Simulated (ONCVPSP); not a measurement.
# barium (Ba): ONCV pseudisation with PBE, fully relativistic reference atom.

ONCVPSP 4.0.1 input, shortened (lines: element, Z, core and valence counts, functional; n l f; lmax; l rc ep ncon nbas qcut; lloc lpopt rc5 dvloc0; l nproj debl; icmod fcfact rcfact), PBE, fully relativistic:

```
  Ba 56.00    9    3        4      upf
    1    0    2.00
    2    0    2.00
    2    1    6.00
    3    0    2.00
    3    1    6.00
    3    2   10.00
    4    0    2.00
    4    1    6.00
    4    2   10.00
    5    0    2.00
    5    1    6.00
    6    0    2.00
    3
    0    2.85    0.00    4    8    4.00
    1    2.65    0.00    4    8    5.30
    2    2.95    0.32    4    9    3.10
    3    2.65    0.09    4    8    4.80
    4    5    1.70    4.00
    0    2    2.00
    1    2    2.50
    2    2    2.70
    3    2    1.20
    4    0.30    0.00
```

Open shells are filled in proportion to 2j + 1.

In the d channel the program set the typed energies aside and used 0.050, 2.750 Ha (j = l + 1/2; the other j can differ).

All-electron outer shells of the reference configuration (PBE, scalar-relativistic, ld1.x):

| shell | level (eV) | outermost node (bohr) | outermost maximum (bohr) |
| --- | --- | --- | --- |
| 5s | -33.67 | 0.80 | 1.47 |
| 5p | -18.74 | 0.86 | 1.67 |
| 6s | -3.23 | 1.97 | 4.16 |

Results:

* Cutoffs needed: 7.8 Ha and 10 Ha (the cutoffs (Ha) at which the residual kinetic energy of the hardest occupied pseudo-wave falls to 1 and 0.1 mHa per electron) The cutoffs count occupied waves only; projector 2 of the f channel, the hardest unoccupied one, needs 48 Ha at the loose tolerance.
* Ghost test: no bound ghost flagged; GHOST(+) flagged for f5/2 at 1.65 eV, f7/2 at 1.80 eV
* Largest excitation error: -54 meV (all-electron minus pseudo) for 5s2 5p6 6s0, out of 4 test configurations
* rms error of d²Exc/dni dnj: 6.80 mHa without and 0.47 mHa with the model core

Generation and tests took about 8.7 s on one core of a shared server CPU.
